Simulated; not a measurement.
Series SnH2MeX: binding per atom (eV) at several levels, gas phase, relaxed structures. Core potentials for I, Sn in the def2 sets, no spin–orbit coupling. Binding counts from free atoms in the multiplicity of their measured ground term, without zero-point energy. The structures are stationary points that may keep the symmetry of their start.

```
                species    state             geometry  PBE-D4/def2-SVP  PBE-D4/def2-TZVP  r2SCAN-D4/def2-TZVP  PBE0-D4/def2-SVP  PBE0-D4/def2-TZVP
     SnH2MeCl (CH5ClSn)  singlet  r2SCAN-D4/def2-TZVP             3.12              3.13                 3.13              3.10               3.11
       SnH2MeI (CH5ISn)  singlet     PBE0-D4/def2-SVP             3.01              3.01                 3.01              2.99               3.00
     SnH2MeBr (CH5BrSn)  singlet      PBE-D4/def2-SVP             3.07              3.08                 3.07              3.05               3.06
       SnH2MeF (CH5FSn)  singlet     PBE-D4/def2-TZVP             3.26              3.28                 3.26              3.21               3.23
 SnH2Me(SiH3) (CH8SiSn)  singlet   r2SCAN-D4/def2-SVP             3.04              3.04                 3.06              3.03               3.03
  SnH2Me(OMe) (C2H8OSn)  singlet      PBE-D4/def2-SVP             3.52              3.51                 3.47              3.46               3.46
 SnH2Me(vinyl) (C3H8Sn)  singlet      PBE-D4/def2-SVP             3.68              3.67                 3.62              3.64               3.63
 SnH2Me(NHMe) (C2H9NSn)  singlet      PBE-D4/def2-SVP             3.46              3.46                 3.40              3.41               3.41
SnH2Me(NEt2) (C5H15NSn)  singlet   r2SCAN-D4/def2-SVP             3.83              3.81                 3.75              3.79               3.76
```

Cost: 106 timed runs behind this (inputs of 8 to 22 atoms) needed 0.55 s to 2 min of wall time each (median 7.5 s), on 2 to 4 threads of various Arm Neoverse and Intel Xeon processors. Among them: PBE-D4/def2-SVP single point (10 runs, 8 to 22 atoms), 0.55 to 16 s each on 2 to 4 threads; r2SCAN-D4/def2-SVP relaxation (2 runs, 11 to 22 atoms), 20 to 68 s each on 4 threads. The times give a sense of scale, and aren't a controlled comparison. The hosts were shared, so the times are rough. The program was a development build.
